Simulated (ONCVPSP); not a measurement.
**Cutoff test, copper (Cu), ONCV**

Cu (Z = 29), optimised norm-conserving Vanderbilt (ONCV), made with ONCVPSP 4.0.1 (PBE, fully relativistic). Core [Ne], reference 3s2 3p6 3d10 (charge +1). Waves: 3s: rc 0.75 bohr, ncon 3, nbas 7, qcut 9.6 1/bohr, 1 projector; 3p: rc 1.15 bohr, ncon 3, nbas 7, qcut 14.1 1/bohr, 1 projector; 3d: rc 1.60 bohr, ncon 4, nbas 8, qcut 8.7 1/bohr, 2 projectors, debl 1.2 Ha. Local part: polynomial inside 0.55 bohr (lpopt 5, dvloc0 -1 Ha). Core correction: Teter function, fcfact 5.5, rcfact 1.75.

Open shells are filled in proportion to 2j + 1.

Problem. For each optimised wave give the share of its norm inside rc, the residual kinetic energy above qcut (Ha) and the cutoffs (Ha) for errors of 10, 1, 0.1 and 0.01 mHa per electron.

Solution.

| wave | norm inside rc | residual KE | 10 mHa | 1 mHa | 0.1 mHa | 0.01 mHa |
| --- | --- | --- | --- | --- | --- | --- |
| 3s | 0.607 | 8.6e-03 | 44.6 | 221.4 | 366.1 | not reached |
| 3p j=3/2 | 0.893 | 7.0e-09 | 36.2 | 46.3 | 55.1 | 62.1 |
| 3p j=1/2 | 0.900 | 5.8e-09 | 37.2 | 47.8 | 56.9 | 64.6 |
| 3d j=5/2 | 0.854 | 1.6e-04 | 29.6 | 34.2 | 45.9 | 95.4 |
| d projector 2 j=5/2 | 0.133 | 3.3e-04 | 29.5 | 35.2 | 51.2 | 108.9 |
| 3d j=3/2 | 0.858 | 1.7e-04 | 29.6 | 34.2 | 46.2 | 95.5 |
| d projector 2 j=3/2 | 0.133 | 3.3e-04 | 29.6 | 35.3 | 51.5 | 109.2 |

The occupied waves need 221 Ha and 366 Ha for 1 and 0.1 mHa. Note: no bound ghost flagged; GHOST(+) flagged for s at 69.1 eV. Its largest configuration-test error is +465 meV.

Cost: the ONCVPSP run behind this took 7 s of wall time on one thread (processor not recorded).
